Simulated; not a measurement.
Effect of the nuclear size on neutral hassium, [Rn] 5f14 6d6 7s2. All-electron calculation, Dirac Kohn-Sham, BLYP, spin-unpolarised, spherical densities, finite nucleus; open shells are shared between the two j in proportion to 2j + 1; Fermi nuclear charge, rms radius 5.97 fm. Program: a radial shooting solver on a logarithmic mesh with Libxc functionals. The rms radius is varied about that value; shifts are against it.

rms radius (fm) = 4.9821: total energy shift (eV) -550; density at nucleus (e/bohr^3) 2.864e+07; 1s1/2 shift (meV) -200000; 2s1/2 shift (meV) -40600; 6s1/2 shift (meV) -178; 6p1/2 shift (meV) -16.0; 7s1/2 shift (meV) -16.3; 6d5/2 shift (meV) 7.14; 7p1/2 (empty) shift (meV) 1.18
rms radius (fm) = 5.3998: total energy shift (eV) -319; density at nucleus (e/bohr^3) 2.677e+07; 1s1/2 shift (meV) -116000; 2s1/2 shift (meV) -23500; 6s1/2 shift (meV) -103; 6p1/2 shift (meV) -9.32; 7s1/2 shift (meV) -9.44; 6d5/2 shift (meV) 4.14; 7p1/2 (empty) shift (meV) 0.680
rms radius (fm) = 5.9666: total energy shift (eV) 0; density at nucleus (e/bohr^3) 2.461e+07; 1s1/2 shift (meV) 0.000; 2s1/2 shift (meV) 0.000; 6s1/2 shift (meV) 0.000; 6p1/2 shift (meV) 0.000; 7s1/2 shift (meV) 0.000; 6d5/2 shift (meV) 0.000; 7p1/2 (empty) shift (meV) 0.000
rms radius (fm) = 6.1575: total energy shift (eV) 109; density at nucleus (e/bohr^3) 2.396e+07; 1s1/2 shift (meV) 39400; 2s1/2 shift (meV) 7990; 6s1/2 shift (meV) 35.0; 6p1/2 shift (meV) 3.19; 7s1/2 shift (meV) 3.21; 6d5/2 shift (meV) -1.41; 7p1/2 (empty) shift (meV) -0.231
rms radius (fm) = 6.6528: total energy shift (eV) 393; density at nucleus (e/bohr^3) 2.245e+07; 1s1/2 shift (meV) 143000; 2s1/2 shift (meV) 28900; 6s1/2 shift (meV) 127; 6p1/2 shift (meV) 11.6; 7s1/2 shift (meV) 11.6; 6d5/2 shift (meV) -5.10; 7p1/2 (empty) shift (meV) -0.832

Slopes of the eigenvalues against <r^2> in GHz/fm^2, as finite differences over the two radii next to the reference (eigenvalue slopes, not the field-shift constants of lines): 1s1/2 4290000, 2s1/2 870000, 6s1/2 3810, 6p1/2 345, 7s1/2 349, 6d5/2 -153, 7p1/2 (empty) -25.1.

Run times: 5 timed runs behind this needed 0.25 to 0.27 s of wall time each (median 0.26 s), on one thread (processor not recorded).
